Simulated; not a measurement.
The numbers below are computed, except where a source is named.
Excited configurations of Bh II: one electron is placed in a higher orbital outside [Rn] 5f14 6d4 7s1. The ground configuration is [Rn] 5f14 6d4 7s2. Level of theory: scalar-relativistic Kohn-Sham, PBE, spin-unpolarised, spherical densities, point nucleus (a radial shooting solver on a logarithmic mesh with Libxc functionals). Excitation = E - E(ground); binding = E(ion) - E, where the ion is the core of charge +2; n* = 2/sqrt(2 binding) in atomic units, and the quantum defect is n - n*.

outer orbital,excitation (eV),binding (eV),n*,quantum defect,eigenvalue (eV),<r> (bohr)
6f,15.249,3.669,3.851,2.149,-2.505,8.050
7p,8.195,10.723,2.253,4.747,-7.940,3.779
7d,13.568,5.350,3.190,3.810,-3.888,6.494
7f,16.380,2.538,4.630,2.370,-1.879,13.64

The Delta-SCF ionisation energy is 18.918 eV (NIST Atomic Spectra Database: 17.5 eV, semi-empirical). Self-interaction in the functional shifts the binding energies and quantum defects, so they are the method's values and not measured ones. Spin polarisation and multiplet splitting are left out, so open shells lie too high by an amount that depends on their filling. Spin-orbit splitting is averaged out at the scalar-relativistic level.

Beside tabulated values, note that spin-unpolarised runs miss the spin-polarisation part of the exchange energy of open shells, and scalar-relativistic runs lack spin-orbit coupling.

Run times: 6 timed runs behind this took 0.28 to 0.33 s of wall time each (median 0.29 s), on one thread of Arm Neoverse N1. The hosts were shared, so the times are rough.
